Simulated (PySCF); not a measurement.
## Nuclear quadrupole coupling in trans-Sn(SMe2)2F4

Species: trans-Sn(SMe2)2F4, C4H12F4S2Sn.
Structure used (PBE0-D3(BJ)/def2-SVP), in Å, numbered top down from 1:
```xyz
23
C4H12F4S2Sn angstrom
Sn    -0.0072   -0.0017   -0.0003
S     -0.1348   -0.0172    2.6036
C     -1.3341   -1.3631    2.7387
C     -1.1922    1.4407    2.7611
H     -2.1650   -1.1619    2.0497
H     -1.6669   -1.4525    3.7811
H     -0.8120   -2.2712    2.4119
H     -2.0385    1.3345    2.0697
H     -1.5134    1.5485    3.8050
H     -0.5808    2.2960    2.4459
S      0.1227    0.0222   -2.6052
C      1.1734   -1.4402   -2.7684
C      1.3294    1.3621   -2.7353
H      2.0196   -1.3409   -2.0756
H      1.4972   -1.5433   -3.8123
H      0.5582   -2.2944   -2.4586
H      2.1593    1.1536   -2.0474
H      1.6617    1.4542   -3.7776
H      0.8121    2.2713   -2.4037
F      1.9588   -0.1232   -0.0555
F     -1.9734    0.1185    0.0634
F      0.1126    1.9601    0.0174
F     -0.1295   -1.9626   -0.0294
```

Field gradients from the PBE0/pcSseg-1 (def2-TZVP on Sn) density (PySCF, non-relativistic but for the core potentials past Kr), principal values in atomic units, ordered |Vxx| ≤ |Vyy| ≤ |Vzz|:

| atom | Vxx | Vyy | Vzz |
| --- | --- | --- | --- |
| S2 | 0.2128 | 1.7571 | -1.9699 |
| S11 | 0.2144 | 1.7579 | -1.9723 |

Question: Find the asymmetry η = (Vxx − Vyy)/Vzz and the couplings χ = eQV/h (234.96 MHz × Q in barn × V in au), with Q(33S) = −0.0678 b.

Answer: 
```
atom                  environment  nucleus     η  χzz (MHz)  χxx (MHz)  χyy (MHz)
  S2  sulfur bonded to 2 C and Sn      33S  0.78      31.38      -3.39     -27.99
 S11  sulfur bonded to 2 C and Sn      33S  0.78      31.42      -3.41     -28.00
```

The tensor is traceless: Vxx + Vyy + Vzz = 0.

Question: What is Vzz at S2 in SI units (1 au = 9.71736 × 10²¹ V/m²)?

Answer: -1.9699 au = -19.143 × 10²¹ V/m².

Question: And the gradient at the other heavy atoms, for which no coupling is worked out here?

Answer: 
```json
{"atom": "C3", "environment": "carbon bonded to S and 3 H", "Vzz (au)": "0.359", "η": "0.15"}
{"atom": "C4", "environment": "carbon bonded to S and 3 H", "Vzz (au)": "0.361", "η": "0.15"}
{"atom": "C12", "environment": "carbon bonded to S and 3 H", "Vzz (au)": "0.360", "η": "0.15"}
{"atom": "C13", "environment": "carbon bonded to S and 3 H", "Vzz (au)": "0.360", "η": "0.14"}
{"atom": "F20", "environment": "fluorine bonded to Sn", "Vzz (au)": "1.384", "η": "0.15"}
{"atom": "F21", "environment": "fluorine bonded to Sn", "Vzz (au)": "1.384", "η": "0.15"}
{"atom": "F22", "environment": "fluorine bonded to Sn", "Vzz (au)": "1.400", "η": "0.21"}
{"atom": "F23", "environment": "fluorine bonded to Sn", "Vzz (au)": "1.401", "η": "0.21"}
```

Question: What couplings would deuterons (Q(2H) = 0.00286 b) have in place of the hydrogens, at this geometry?

Answer: 
| atom | bonded to | bond length (Å) | Vzz (au) | η | χzz (kHz) |
| --- | --- | --- | --- | --- | --- |
| H5 | C3 | 1.098 | 0.2788 | 0.06 | 187 |
| H6 | C3 | 1.098 | 0.2929 | 0.06 | 197 |
| H7 | C3 | 1.097 | 0.2872 | 0.08 | 193 |
| H8 | C4 | 1.098 | 0.2785 | 0.06 | 187 |
| H9 | C4 | 1.098 | 0.2935 | 0.06 | 197 |
| H10 | C4 | 1.098 | 0.2867 | 0.08 | 193 |
| H14 | C12 | 1.098 | 0.2785 | 0.06 | 187 |
| H15 | C12 | 1.098 | 0.2930 | 0.06 | 197 |
| H16 | C12 | 1.097 | 0.2872 | 0.08 | 193 |
| H17 | C13 | 1.098 | 0.2792 | 0.06 | 188 |
| H18 | C13 | 1.098 | 0.2929 | 0.06 | 197 |
| H19 | C13 | 1.097 | 0.2869 | 0.08 | 193 |

Isolated species at its PBE0-D3(BJ)/def2-SVP geometry, gas phase. Atoms past krypton carry effective core potentials; spin–orbit coupling is left out. The basis is small and wasn't made for field gradients, so the couplings can be 20 % off.

Timing: the PBE0/pcSseg-1 Sn:def2-TZVP NMR shielding run behind this (23 atoms in its input) took 67 s (wall time) on 2 threads of Intel Xeon 6975P-C, with a peak memory of 2.4 GiB. The host was shared, so the time is rough.
